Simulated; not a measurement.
Consider the formal exchange of groups at a Te–C bond: `C[Te]C=N` + `F/C=C\I` → `C[Te]/C=C/F` + `N=CI`.

Computed with an electronic-structure code on PBE0-D4/def2-TZVP structures; ΔE is electronic, products minus reactants. CCSD(T)/CBS is the MP2 limit (def2-TZVPP, def2-QZVPP) plus CCSD(T) − MP2 in def2-TZVPP, frozen cores. Double bonds are as drawn, so ΔE can hold a change between cis and trans. Functionals use def2-TZVPP. Elements past krypton have def2 core potentials. For I, Te outer-core shells are correlated without core-valence functions, which leaves a few kJ/mol of doubt a bond. One conformer a species, not always the lowest.

```tsv
level	ΔE (kJ/mol)
PBE0-D4	-5.7
CCSD/CBS(def2)	-6.5
```

Question: What does CCSD(T)/CBS give? (An estimate is asked.)

Answer: Computed: -6.6 kJ/mol. The listed levels differ from it by 0.9, 0.1 kJ/mol.

Largest T1 diagnostic among the species: 0.012.

CCSD(T)/CBS has its own doubt, a few kJ/mol and more with outer-core shells, so smaller differences from it don't rank the levels.

Wall times of runs on species here (5 to 10 atoms): PBE0-D4/def2-TZVPP single point (4 runs), 1.4 to 2.9 s each; CCSD(T)/def2-TZVPP single point (4 runs), 22 s to 4.2 min each. They ran on 2 to 4 threads of Arm Neoverse V1 or Arm Neoverse V2 (where recorded). Some hosts were shared with other jobs. The program was a development build.
